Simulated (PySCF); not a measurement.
H3AlAsF3, singlet, geometry from GFN2-xTB (such geometries of metal compounds can be far from the true shape).

Input for PySCF:
```python
from pyscf import gto, scf, dft

mol = gto.M(
    atom='''
Al   -0.151968    0.645033    0.941045
F     1.420041    1.085869    1.160175
F    -0.775487   -0.529724    1.913020
F    -1.187069    1.746582    0.286277
As    0.181535   -0.770532   -1.124138
H     1.114495   -1.928308   -1.177102
H     0.670618   -0.222500   -2.418017
H    -0.917551   -1.531594   -1.777178
''',
    basis='def2-svpd',
    charge=0,
    spin=0,
    verbose=4,
    max_memory=1800,
)

mf = dft.RKS(mol)
mf.xc = 'r2scan'
mf = mf.density_fit(auxbasis='def2-universal-jkfit')
mf.kernel()
```

### Question
What is the computed nuclear repulsion energy (DF-R2SCAN/def2-SVPD run with PySCF)?

### Answer
448.0195 Eh

### Question
Estimate the Mulliken (on the basis functions themselves) charges in atom order that DF-R2SCAN/def2-SVPD returns for this input.

### Answer
Al1 1.77, F2 -0.67, F3 -0.67, F4 -0.67, As5 -0.24, H6 0.16, H7 0.16, H8 0.16

### Question
Predict the HOMO energy from DF-R2SCAN/def2-SVPD.

### Answer
-8.92 eV

### Question
Predict the dipole moment from DF-R2SCAN/def2-SVPD.

### Answer
4.92 D

### Question
Predict the total energy from DF-R2SCAN/def2-SVPD.

### Answer
-2779.151316 Ha
